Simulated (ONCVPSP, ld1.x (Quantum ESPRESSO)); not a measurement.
**Pseudopotentials across the periodic table**

Generated with ld1.x 7.5 (TM, RRKJ, ultrasoft, PAW), atompaw 4.2 or ONCVPSP 4.0.1. The cutoff is in Ry: for ld1.x and atompaw files where the sum of valence levels is converged to 10 mRy in a Bessel basis, for ONCV files where the hardest occupied wave has 1 mHa per electron of residual kinetic energy. The error is the largest all-electron minus pseudo excitation energy over each file’s own test configurations (ionisations up to +4, promotions, holes and added fractions of an electron), all of which were solved. The labels leave out finer settings (local radius, basis sizes, second energies), which also bear on the numbers. Spin-polarised tests are not counted. The rows are a selection from randomly drawn settings: files with unsolved tests, undetermined cutoffs or missed reference levels are left out.

A true bound ghost makes a file unfit for plane-wave use even where its test errors are small: the radial tests pick states by their node count and pass the ghost by.

| element | potential | cutoff (Ry) | largest error (meV) | bound ghosts |
| --- | --- | --- | --- | --- |
| F | ONCV, LDA (Perdew-Wang 92), scalar-relativistic, rc 0.75/1.30 (sp), local smoothed, core correction yes, reference 2s1 2p6, qcut 10.9/12.3, projectors 2/2 | 104 | +604 | none |
| Ne | ONCV, PBE, scalar-relativistic, rc 0.70/0.85 (sp), local smoothed, core correction yes, reference 2s2 2p5.5, qcut 10.7/19.8, projectors 2/2 | 214 | +228 | none |
| Ar | ONCV, PBEsol, scalar-relativistic, rc 1.00/1.00/1.25 (spd), local s, core correction yes, reference 3s2 3p6, qcut 6/8.7/8.4, projectors 0/1/1 | 116 | +77 | none |
| Mo | ONCV, PBE, scalar-relativistic, rc 2.75/2.55/1.50 (spd), local smoothed, core correction yes, reference 4d5 5s1, qcut 2.1/3.1/5.4, projectors 2/2/2 | 67 | -370 | s |
| Mo | ONCV, BLYP, scalar-relativistic, rc 1.45/1.90/1.80 (spd), local smoothed, core correction yes, reference 4s2 4p6 4d5 5s1, qcut 7.2/7.5/5.4, projectors 2/1/2 | 44 | +13 | none |
| Dy | ONCV, LDA (Perdew-Zunger), scalar-relativistic, rc 1.95/2.15/3.50 (spd), local smoothed, core correction yes, reference 5s2 5p6 5d1, qcut 7.6/7.6/5, projectors 3/2/2 | 35 | +37 | none |
| Pu | ONCV, PBE, scalar-relativistic, rc 2.00/2.15/1.70/1.35 (spdf), local smoothed, core correction yes, reference 5f6 6s2 6p6 7s0.5, qcut 5.1/5/6.4/11.3, projectors 2/2/3/2 | 105 | +7.0 | s, d |

(1) Fill in the row for Bi: TM, PBE, scalar-relativistic, rc 1.50/2.30/2.05 (spd), local p, core correction no, reference 5d10 6s2 6p3.

## Answers

(1) cutoff 60 Ry, largest error -144 meV, bound ghosts: none.

Timing: 8 timed runs behind this needed 1.9 to 5.5 s of wall time each (median 3.3 s), on one thread (processor not recorded).
